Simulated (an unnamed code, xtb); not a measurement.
# Two isomers of C5H9BrSi

We compare a, `CC1=CC[Si@H](Br)C1`, a singlet, with b, `C[Si]1(Br)CC=CC1`, a singlet. Both are isolated molecules in the gas phase, relaxed with PBE0-D3(BJ)/def2-SVP; the shapes shown needn't be the lowest conformers.

a (Å):

```yaml
atoms:
  - { symbol: C, position_ang: [-1.7448, -0.5906, 1.9705] }
  - { symbol: C, position_ang: [-1.7563, -0.0686, 0.5703] }
  - { symbol: C, position_ang: [-1.8865, 1.2334, 0.2546] }
  - { symbol: C, position_ang: [-1.8829, 1.6679, -1.1868] }
  - { symbol: C, position_ang: [-1.6052, -1.0575, -0.5657] }
  - { symbol: Br, position_ang: [-4.0032, -0.3896, -2.8820] }
  - { symbol: Si, position_ang: [-1.9493, 0.0083, -2.0824] }
  - { symbol: H, position_ang: [-2.5642, -1.3130, 2.1245] }
  - { symbol: H, position_ang: [-1.8520, 0.2159, 2.7097] }
  - { symbol: H, position_ang: [-0.8069, -1.1320, 2.1812] }
  - { symbol: H, position_ang: [-1.9914, 1.9859, 1.0446] }
  - { symbol: H, position_ang: [-0.9690, 2.2333, -1.4458] }
  - { symbol: H, position_ang: [-2.7341, 2.3235, -1.4333] }
  - { symbol: H, position_ang: [-1.0122, -0.1599, -3.2285] }
  - { symbol: H, position_ang: [-2.2985, -1.9093, -0.4661] }
  - { symbol: H, position_ang: [-0.5867, -1.4873, -0.5877] }
```

b (Å):

```yaml
atoms:
  - { symbol: C, position_ang: [-2.2408, -0.8964, -2.2647] }
  - { symbol: C, position_ang: [-1.7029, 1.5926, -0.3407] }
  - { symbol: C, position_ang: [-1.0442, 1.4027, 1.0006] }
  - { symbol: C, position_ang: [-1.0829, 0.1970, 1.5881] }
  - { symbol: C, position_ang: [-1.7846, -0.9409, 0.8938] }
  - { symbol: Br, position_ang: [-4.7664, 0.1209, -0.3444] }
  - { symbol: Si, position_ang: [-2.5425, -0.0814, -0.6121] }
  - { symbol: H, position_ang: [-2.6576, -0.2904, -3.0830] }
  - { symbol: H, position_ang: [-2.7093, -1.8913, -2.3029] }
  - { symbol: H, position_ang: [-1.1580, -1.0130, -2.4323] }
  - { symbol: H, position_ang: [-2.4128, 2.4360, -0.3414] }
  - { symbol: H, position_ang: [-0.9616, 1.8121, -1.1307] }
  - { symbol: H, position_ang: [-0.5394, 2.2466, 1.4839] }
  - { symbol: H, position_ang: [-0.6114, 0.0323, 2.5632] }
  - { symbol: H, position_ang: [-1.0761, -1.7362, 0.5983] }
  - { symbol: H, position_ang: [-2.5373, -1.4230, 1.5391] }
```

Quicker runs give these differences E(b) − E(a): GFN2-xTB +0.458 eV; HF/STO-3G −0.307 eV (at GFN2-xTB geometries); r2SCAN-D4/def2-SVP −0.282 eV (at GFN2-xTB geometries).

Q: Estimate E(b) − E(a) at the level CCSD(T)/def2-SVP + ΔMP2/def2-TZVPP.

A: Calculated at CCSD(T)/def2-SVP + ΔMP2/def2-TZVPP: E(b) − E(a) = −0.337 eV, so structure b lies lower.

How the difference moves with the method:

```tsv
level	geometry	E(b) − E(a) (eV)	departure from the last row (eV)	job, with rough time for the two
GFN2-xTB	GFN2-xTB	+0.458	+0.794	optimisation
HF/STO-3G	GFN2-xTB	−0.307	+0.030	single point, 0.62 s
r2SCAN-D4/def2-SVP	GFN2-xTB	−0.282	+0.055	single point, 5.6 s
PBE0-D3(BJ)/def2-SVP	PBE0-D3(BJ)/def2-SVP	−0.275	+0.061	optimisation, 1.9 min
HF/def2-SVP	PBE0-D3(BJ)/def2-SVP	−0.244	+0.092	part of the CCSD(T) run
MP2/def2-SVP	PBE0-D3(BJ)/def2-SVP	−0.217	+0.120	part of the CCSD(T) run
CCSD(T)/def2-SVP	PBE0-D3(BJ)/def2-SVP	−0.201	+0.135	single point
CCSD(T)/def2-SVP + ΔMP2/def2-TZVPP	PBE0-D3(BJ)/def2-SVP	−0.337		single point, 2.7 min
```

As drawn, b has 1 C–Si, 1 C–H in place of 1 C–C, 1 Si–H.

GFN2-xTB puts the two in the other order. The largest departure from CCSD(T)/def2-SVP + ΔMP2/def2-TZVPP is that of GFN2-xTB, 0.794 eV. The last row adds to CCSD(T) the change of the MP2 difference between the two basis sets, here −0.135 eV, a large step that makes the value less sure.

With thermal terms from frequencies at re-optimised GFN2-xTB minima (ideal gas, soft modes damped towards free rotors, one conformer each, 298.15 K, 1 atm): the zero-point term adds +0.036 eV; ΔH is −0.291 and ΔG −0.319 eV.

The correlated steps freeze 19 core orbitals; the filled d shell of Br is correlated, in a basis made for valence electrons. Mirror images aren't counted in ΔG. Programs: unnamed code, xtb 6.7.1; the last row on 4 threads of Arm Neoverse V1 on a shared host.

Wall times with 16 atoms in the input: unnamed code (10 runs), 0.3 to 66 s each. They ran on 4 threads of Arm Neoverse V1. The times give a sense of scale. The machines were shared, and the unnamed code was a development build.
